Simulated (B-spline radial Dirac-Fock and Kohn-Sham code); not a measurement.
## Subshell cross sections of O²⁺, photon energy 330 eV

System: O²⁺, configuration 1s2 2s2 2p2.

Input of the calculation (task.json; shells as n, l, electrons):

```json
{"items": [{
  "Z": 8,
  "q": 2,
  "cfg": [[1, 0, 2], [2, 0, 2], [2, 1, 2]],
  "A": 16,
  "rrms": 2.6991,
  "do": ["binding", "quiet", "photo"],
  "hv": [147.0, 276.0, 283.0, 288.0, 330.0, 467.0, 606.0, 1040.0, 1060.0, 1600.0, 1710.0, 2220.0, 2870.0, 2920.0, 3220.0, 3550.0, 3680.0, 5240.0, 9570.0, 14900.0, 39800.0, 42700.0, 72700.0, 156000.0]
}]}
```

Run with: `python xray_run.py task.json out`

Method: independent-particle photoionisation in a Dirac-Hartree-Slater potential with a Latter tail, all multipoles, thresholds from Dirac-Fock ΔSCF. Computed with a radial B-spline solver. The asymmetry parameter β is from the dipole term alone. Kinetic energies are from the vacuum level. Open shells are spread statistically over j, without multiplet splitting.

The last column is dσ/dΩ = σ/(4π) · [1 − (β/2) P₂(cos θ)] at θ = 90° from the beam of unpolarised light.

```
subshell  electrons  binding (eV)  kinetic (eV)  σ (kb)     β  dσ/dΩ (kb/sr)
      2s          2         66.59         263.4       ?     ?              ?
   2p1/2       0.67         53.19         276.8    9.81  1.21           1.02
   2p3/2       1.33         53.14         276.9    19.5  1.21           2.02
```

Q: What are σ and β for 2s?

A: σ = 85.7 kb, the largest of all subshells and 75 % of the total, and β = 2.00, which gives dσ/dΩ = 10.2 kb/sr.

Run: 0.99 s of CPU time on 1 thread of Intel(R) Xeon(R) Platinum 8375C CPU @ 2.90GHz (shared host), peak memory 0.37 GiB.
